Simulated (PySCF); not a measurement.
In(Me)3(NH3) cation (C3H12InN), SMILES N.[CH3][In]([CH3])[CH3] (of its parts, which are bonded in the computed structure), charge +1, multiplicity 2.

Geometry: B3LYP-D3(BJ)/def2-SVP. The spin state was assumed, not searched. The isomer is the one that the SMILES or the coordinates give; other isomers of the formula were not compared. The def2 effective core potentials stand for the cores of In; spin–orbit coupling is left out.

All values below come from B3LYP-D3(BJ)/def2-SVP (PySCF).

Frequencies are harmonic and unscaled.

Computed normal modes with their intensities:
```
mode  ν (cm⁻¹)  IR (km/mol)  moving atoms (share of kinetic energy)
----  --------  -----------  --------------------------------------
1           16          0.0                                  H 99 %
2           37          0.1                                  H 98 %
3           61          3.4                  C 38 %, N 31 %, H 26 %
4           64          0.1                          H 74 %, C 24 %
5           70          0.1                                  H 95 %
6           89          0.4                          C 48 %, H 47 %
7          111          1.4                  N 36 %, H 31 %, C 26 %
8          114          1.4                 C 49 %, H 27 %, In 23 %
9          119          2.4                 C 50 %, H 29 %, In 19 %
10         172          0.7                          C 78 %, H 17 %
11         291          9.8                 N 72 %, H 17 %, In 11 %
12         358          0.5                                  H 96 %
13         371          1.9                                  H 95 %
14         463          1.5                          C 82 %, H 18 %
15         528          0.1                 C 52 %, H 31 %, In 13 %
16         538         21.2                          H 88 %, N 11 %
17         555         40.4                  H 72 %, C 13 %, N 10 %
18         681          0.8                          H 87 %, C 13 %
19         727         19.2                          H 85 %, C 13 %
20         759         83.9                          H 82 %, C 16 %
21         765         59.2                          H 83 %, C 16 %
22         887         21.9                          H 83 %, C 17 %
23        1190         11.8                          H 83 %, C 17 %
24        1202          4.8                          H 85 %, C 15 %
25        1242        132.3                          H 84 %, N 16 %
26        1377          5.9                           H 91 %, C 9 %
27        1383          7.3                           H 91 %, C 9 %
28        1419          0.0                                  H 95 %
29        1423          8.1                                  H 95 %
30        1426          0.6                                  H 95 %
31        1431          3.8                                  H 95 %
32        1631         25.3                                  H 95 %
33        1633         24.2                                  H 95 %
34        3048          0.4                                  H 98 %
35        3049          1.8                                  H 98 %
36        3071          9.1                                 H 100 %
37        3157          1.8                          H 90 %, C 10 %
38        3158          1.6                          H 90 %, C 10 %
39        3172          0.0                          H 90 %, C 10 %
40        3172          0.7                          H 90 %, C 10 %
41        3263          4.7                          H 89 %, C 11 %
42        3268          1.1                          H 89 %, C 11 %
43        3442         37.6                                  H 98 %
44        3543         51.5                           H 92 %, N 8 %
45        3553         46.5                           H 92 %, N 8 %
```
